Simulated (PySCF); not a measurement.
The aim was a calculation of H$_{12}$CrO$_{6}$ (SMILES [OH2]->[Cr+3](<-[OH2])(<-[OH2])(<-[OH2])(<-[OH2])<-[OH2]), charge +3, quartet, geometry from GFN2-xTB (such geometries of metal compounds can be far from the true shape) with R2SCAN/STO-3G in PySCF.

PySCF was given this input:
```python
from pyscf import gto, scf, dft

mol = gto.M(
    atom='''
Cr   -0.00000000   -0.00000000    0.00000000
O    -1.35199707    3.25010950   -1.79774622
H    -2.88351724    3.40778702   -2.80467962
H    -0.58085793    4.92033655   -1.80188907
O     3.10436596    2.03916716    1.35192770
H     3.22107648    2.96474638    2.93749160
H     4.73359190    2.26044254    0.52670581
O     2.03912118   -0.94951819   -3.25013834
H     3.11395655   -2.42191117   -3.49736081
H     2.11111453   -0.01114680   -4.83083668
O    -2.03912118    0.94951819    3.25013834
H    -3.11395655    2.42191117    3.49736081
H    -2.11111453    0.01114680    4.83083668
O    -3.10436596   -2.03916716   -1.35192770
H    -3.22107648   -2.96474638   -2.93749160
H    -4.73359190   -2.26044254   -0.52670581
O     1.35199707   -3.25010950    1.79774622
H     0.58085793   -4.92033655    1.80188907
H     2.88351724   -3.40778702    2.80467962
''',
    basis='sto-3g',
    charge=3,
    spin=3,
    verbose=4,
)

mf = dft.UKS(mol)
mf.xc = 'r2scan'
mf.kernel()
```

It wrote (shortened):

```

cycle= 29 E= -1449.33365744023  delta_E= 19.7  |g|= 2.03  |ddm|= 5.29

cycle= 30 E= -1403.7077053759  delta_E= 45.6  |g|= 0.749  |ddm|= 9.31

cycle= 31 E= -1390.30450753108  delta_E= 13.4  |g|= 4.47  |ddm|= 9.88

cycle= 32 E= -1392.37676858259  delta_E= -2.07  |g|= 4.45  |ddm|= 1.58

cycle= 33 E= -1392.36281635573  delta_E= 0.014  |g|= 4.46  |ddm|= 0.0243

cycle= 34 E= -1392.99757431314  delta_E= -0.635  |g|= 4.53  |ddm|= 0.161

cycle= 35 E= -1393.08811265226  delta_E= -0.0905  |g|= 4.56  |ddm|= 0.0277

cycle= 36 E= -1393.17980382466  delta_E= -0.0917  |g|= 4.57  |ddm|= 0.0293

cycle= 37 E= -1393.39879689161  delta_E= -0.219  |g|= 4.51  |ddm|= 0.198

cycle= 38 E= -1388.8668186845  delta_E= 4.53  |g|= 4.02  |ddm|= 1.27

cycle= 39 E= -1415.63242514854  delta_E= -26.8  |g|=  1.4  |ddm|= 9.85

cycle= 40 E= -1431.01885939424  delta_E= -15.4  |g|= 5.24  |ddm|= 9.77

cycle= 41 E= -1410.72505614306  delta_E= 20.3  |g|= 3.52  |ddm|= 2.61

cycle= 42 E= -1409.06785451942  delta_E= 1.66  |g|= 3.44  |ddm|= 1.59

cycle= 43 E= -1409.20360125951  delta_E= -0.136  |g|= 3.48  |ddm|= 1.39

cycle= 44 E= -1410.1037000063  delta_E= -0.9  |g|= 3.49  |ddm|= 0.346

cycle= 45 E= -1407.54864343293  delta_E= 2.56  |g|= 4.21  |ddm|= 0.714

cycle= 46 E= -1450.07219331888  delta_E= -42.5  |g|= 2.03  |ddm|= 3.99
cycle= 47 E= -1470.01000093575  delta_E= -19.9  |g|= 1.35  |ddm|= 5.12

cycle= 48 E= -1408.36907315572  delta_E= 61.6  |g|= 3.58  |ddm|= 8.14

cycle= 49 E= -1433.53986964317  delta_E= -25.2  |g|= 2.12  |ddm|= 5.52

cycle= 50 E= -1436.82100018572  delta_E= -3.28  |g|= 2.67  |ddm|= 8.05
SCF not converged.
SCF energy = -1436.82100018572 after 50 cycles  <S^2> = 3.7500023  2S+1 = 4.0000012
```

Find the mistake and give the fix.

Coordinates in bohr were typed where the program reads ångström. The run doesn't converge: `SCF not converged.`. Mend: convert the coordinates to ångström or declare the unit.
```diff
     atom='''
-Cr   -0.00000000   -0.00000000    0.00000000
-O    -1.35199707    3.25010950   -1.79774622
-H    -2.88351724    3.40778702   -2.80467962
-H    -0.58085793    4.92033655   -1.80188907
-O     3.10436596    2.03916716    1.35192770
-H     3.22107648    2.96474638    2.93749160
-H     4.73359190    2.26044254    0.52670581
-O     2.03912118   -0.94951819   -3.25013834
-H     3.11395655   -2.42191117   -3.49736081
-H     2.11111453   -0.01114680   -4.83083668
-O    -2.03912118    0.94951819    3.25013834
-H    -3.11395655    2.42191117    3.49736081
-H    -2.11111453    0.01114680    4.83083668
-O    -3.10436596   -2.03916716   -1.35192770
-H    -3.22107648   -2.96474638   -2.93749160
-H    -4.73359190   -2.26044254   -0.52670581
-O     1.35199707   -3.25010950    1.79774622
-H     0.58085793   -4.92033655    1.80188907
-H     2.88351724   -3.40778702    2.80467962
+Cr   -0.000000   -0.000000    0.000000
+O    -0.715446    1.719884   -0.951326
+H    -1.525892    1.803323   -1.484173
+H    -0.307377    2.603730   -0.953519
+O     1.642760    1.079081    0.715409
+H     1.704520    1.568876    1.554454
+H     2.504909    1.196175    0.278721
+O     1.079056   -0.502463   -1.719899
+H     1.647835   -1.281620   -1.850724
+H     1.117154   -0.005899   -2.556369
+O    -1.079056    0.502463    1.719899
+H    -1.647835    1.281620    1.850724
+H    -1.117154    0.005899    2.556369
+O    -1.642760   -1.079081   -0.715409
+H    -1.704520   -1.568876   -1.554454
+H    -2.504909   -1.196175   -0.278721
+O     0.715446   -1.719884    0.951326
+H     0.307377   -2.603730    0.953519
+H     1.525892   -1.803323    1.484173
 ''',
```
The mended run converges to -1484.79041 Eh.
